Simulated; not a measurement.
Values are calculated unless marked as measured or tabulated.
Problem. The table gives one normalised radial function P(r) = r R(r) (large component) of Ac in [Rn] 6d1 7s2 (r in bohr). Level of theory: Dirac Kohn-Sham, PBE, spin-unpolarised, spherical densities, finite nucleus; open shells are shared between the two j in proportion to 2j + 1; Fermi nuclear charge, rms radius 5.6697 fm (a radial shooting solver on a logarithmic mesh with Libxc functionals).

r           P
0.002817   0.0002
0.004552   0.0009
0.007356   0.0033
0.01198    0.0122
0.01937    0.0403
0.0313     0.1168
0.05058    0.2730
0.08174    0.4372
0.1332     0.2705
0.2152    -0.3932
0.3478    -0.5395
0.562      0.5453
0.9156     1.1678
1.48       0.5648
2.391      0.0847
3.864      0.0028
6.295      0.0000
10.17      0.0000

Which n and l does it have? It may be an empty orbital.

Solution. n = 5, l = 2: the number of nodes gives n - l - 1 = 2, the rise at small r points to l (this Dirac orbital starts outside the nucleus as r^gamma with gamma = sqrt((l + 1)^2 - (Z/c)^2) = 2.93; the j = 5/2 orbital of l + 1 starts with the same power, but with a smaller coefficient, and then steepens), and the extent must fit the shell. The curve is that of 5d5/2; the two j differ most near the nucleus, where j = l - 1/2 has the larger amplitude, and in heavy atoms j = l - 1/2 is also the more compact. 5d5/2: eigenvalue -77.201 eV, 2 radial nodes at r = 0.166, 0.458 bohr, <r> = 0.974 bohr, 90 % of the charge inside 1.43 bohr.

The run behind this took 4.6 s of wall time on one thread (processor not recorded).
